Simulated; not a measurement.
Reactions of C3H10AlN, SMILES `C[CH2][AlH][CH2]N`.

Calculated with an electronic-structure code (gas phase, PBE0-D4/def2-TZVP geometries, no zero-point term in ΔE). CBS: MP2 limit from def2 TZ/QZ plus the TZ coupled-cluster correction, frozen cores. This one scheme is used for every species. DFT in def2-TZVPP. def2 core potentials past Kr. For Te outer-core shells are correlated without core-valence functions, which leaves a few kJ/mol of doubt a bond. Each species was taken in one conformer, which may not be the lowest.

```tsv
reaction	PBE-D4 (kJ/mol)	CCSD(T)/CBS(def2) (kJ/mol)
`C[CH2][AlH][CH2]N` + H₂S → `C[CH2][AlH][SH]` + CH₃NH₂	-142	-145
`C[CH2][AlH][CH2]N` + H₂Te → `NC[TeH]` + `C[CH2][AlH2]`	21	18
`C[CH2][AlH][CH2]N` + `[SiH3][AlH][S][SiH3]` → `C[CH2][AlH][AlH][SiH3]` + `NCS[SiH3]`	142	158
`C[CH2][AlH][CH2]N` + SiH₄ → `C[CH2][AlH][SiH3]` + CH₃NH₂	-32	-23
`C[CH2][AlH][CH2]N` + `NCN` → `NCNCN` + `C[CH2][AlH2]`	31	30
```

Largest T1 diagnostic: 0.013, for `[SiH3][AlH][S][SiH3]`.

Wall times of runs on species here: PBE0-D4/def2-TZVP vibrational analysis (12 runs), 1.5 s to 6.4 min each. They ran on 2 to 4 threads of various Arm Neoverse and Intel Xeon processors (where recorded). Some shared hosts; development build.
